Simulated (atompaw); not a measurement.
## Po (Z = 84): PAW (atompaw) pseudisation with PBE, non-relativistic reference atom.

polonium (Po), PAW, made with atompaw 4.2.0.5 (PBE, non-relativistic). Core [Xe] 4f14 5d10, reference 6s2 6p4. Waves: 6s (bound): rc 2.15 bohr; 6s channel at -0.05 Ry: rc 2.45 bohr; 6p (bound): rc 2.45 bohr; 6p channel at -0.1 Ry: rc 2.45 bohr. Local part: bessel scheme, radius 2.45 bohr. Core correction: smooth core density matched at 1.95 bohr. Augmentation charge: sinc compensation charge, radius 2.05 bohr; PAW radius 2.45 bohr; waves and projectors: custom polynom2 7 10 vanderbiltortho.

All-electron outer shells of the reference configuration (PBE, non-relativistic, ld1.x):

```json
{"shell": "5p", "level (eV)": "-99.47", "outermost node (bohr)": "0.49", "outermost maximum (bohr)": "0.88"}
{"shell": "5d", "level (eV)": "-37.65", "outermost node (bohr)": "0.50", "outermost maximum (bohr)": "0.99"}
{"shell": "6s", "level (eV)": "-13.19", "outermost node (bohr)": "1.07", "outermost maximum (bohr)": "2.03"}
{"shell": "6p", "level (eV)": "-5.77", "outermost node (bohr)": "1.15", "outermost maximum (bohr)": "2.38"}
```

Does the generator finish with these settings?

Yes, a potential is produced.

Estimate the cutoffs (Ry, on a coarse ladder) from which the occupation-weighted sum of valence levels, in a spherical-Bessel basis at the reference potential, stays within 10 and 1 mRy of its value at 400 Ry.

12 Ry and 25 Ry.

What does a ghost test show?

No extra level below or beside the all-electron valence levels (s, p, d, f tested).

Is the overlap operator S = 1 + Σ q|β⟩⟨β| positive definite (Bessel basis up to 400 Ry)?

Barely: its lowest eigenvalue is 0.025 (s channel).

Which valence shell sets the plane-wave cutoff?

6p: its level needs 15 Ry to come within 1 mRy, against 12 Ry for 6s.

The atompaw run behind this took 1 s on one thread (processor not recorded).
